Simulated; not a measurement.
`C=C(C)I` + `O=C(O)O` → `COC(=O)O` + `C=CI`  (substitution at a C–C bond)

Computed with an electronic-structure code on PBE0-D4/def2-TZVP structures; ΔE is electronic, products minus reactants. CCSD(T)/CBS is the MP2 limit (def2-TZVPP, def2-QZVPP) plus CCSD(T) − MP2 in def2-TZVPP, frozen cores. Functionals use def2-TZVPP. B3LYP here is the variant with VWN-RPA as its local correlation; programs differ in this. Elements past krypton have def2 core potentials. For I outer-core shells are correlated without core-valence functions, which leaves a few kJ/mol of doubt a bond. One conformer a species, not always the lowest.

```csv
level,ΔE (kJ/mol)
B3LYP-D4,56.1
ωB97X-V,55.7
B2PLYP,56.7
r2SCAN,60.2
PBE0,61.0
SCS-MP2/def2-QZVPP,62.1
MP2/CBS(def2),70.4
CCSD/CBS(def2),59.9
```

(1) What does CCSD(T)/CBS give? (Estimate.)

Largest T1 diagnostic among the species: 0.014.

Results:

(1) Computed: +61.2 kJ/mol. The listed levels differ from it by -5.1, -5.5, -4.5, -1.0, -0.2, 0.9, 9.2, -1.3 kJ/mol.

In def2-TZVPP, CCSD(T) changes the Hartree–Fock value by +12.4 kJ/mol (the triples alone add +1.3 kJ/mol) and MP2 changes it by +21.6 kJ/mol. The D4 term adds +4.0 kJ/mol with B3LYP and +2.1 kJ/mol with PBE0; it sums over pairs of atoms, weighted by their polarisabilities, and B3LYP, whose exchange is more repulsive, gets the larger term.

CCSD(T)/CBS has its own doubt, a few kJ/mol and more with outer-core shells, so smaller differences from it don't rank the levels.

Wall-clock times of runs on species here (6 to 9 atoms): PBE0-D4/def2-TZVPP single point (4 runs), 1.2 to 2.2 s each; wB97X-V/def2-TZVPP single point (4 runs), 2.8 to 6.5 s each; PBE0-D4/def2-TZVP relaxation (4 runs), 9 to 18 s each; PBE0-D4/def2-TZVP vibrational analysis (3 runs), 34 to 49 s each. They ran on 2 to 4 threads of various AMD EPYC and Arm Neoverse processors. The hosts were shared with other jobs. The program was a development build.
